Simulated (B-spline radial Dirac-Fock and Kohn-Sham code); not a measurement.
# Diagram lines of Ra

System: atomic radium, configuration 1s2 2s2 2p6 3s2 3p6 3d10 4s2 4p6 4d10 4f14 5s2 5p6 5d10 6s2 6p6 7s2.

Input file task.json (cfg lists n, l and occupation; rrms is the nuclear radius in fm):

```json
{"items": [{
  "Z": 88,
  "q": 0,
  "cfg": [[1, 0, 2], [2, 0, 2], [2, 1, 6], [3, 0, 2], [3, 1, 6], [3, 2, 10], [4, 0, 2], [4, 1, 6], [4, 2, 10], [4, 3, 14], [5, 0, 2], [5, 1, 6], [5, 2, 10], [6, 0, 2], [6, 1, 6], [7, 0, 2]],
  "A": 226,
  "rrms": 5.7211,
  "do": ["binding"],
  "screen": [7, 1]
}]}
```

Launch: `python xray_run.py task.json out`

Calculated with an atomic code on a B-spline grid, using multi-electron Dirac-Fock with separately optimised hole states, Breit and Lamb-shift corrections added in first order. A line energy is the difference of two single-hole energies; the list is a selection of electric-dipole transitions between resolved j subshells. Correlation energy is missing from these numbers.

```tsv
line	energy (eV)	wavelength (Å)	tabulated (eV)	difference (eV)
K-N3	103023.9	0.12035	103036.0	-12.1
K-N2	102844.6	0.12055	102860.0	-15.4
K-M3	100117.2	0.12384	100130.0	-12.8
K-M2	99418.8	0.12471	99432.0	-13.2
K-L3	88464.4	0.14015	88471.0	-6.6
K-L2	85425.0	0.14514	85431.0	-6.0
L1-O3	19078.5	0.64986	19079.0	-0.5
L2-O4	18411.5	0.67341	18412.0	-0.5
L1-N3	18353.6	0.67553	18353.0	+0.6
L1-N2	18174.4	0.68219	18177.0	-2.6
L2-N4	17842.5	0.69488	17848.0	-5.5
L2-N1	17268.5	0.71798	17276.0	-7.5
L1-M3	15446.9	0.80265	15447.0	-0.1
L3-O5	15377.6	0.80626	–	–
L2-M4	15233.5	0.81389	15236.0	-2.5
L3-O1	15187.1	0.81638	15193.0	-5.9
L3-N5	14836.4	0.83568	14841.0	-4.6
L3-N4	14803.1	0.83756	14808.0	-4.9
L1-M2	14748.6	0.84065	14749.0	-0.4
L3-N1	14229.1	0.87134	14236.0	-6.9
```

The tabulated energies are for the element in its standard state (xraylib 4.2 line table). The largest relative deviation is 0.05 %.
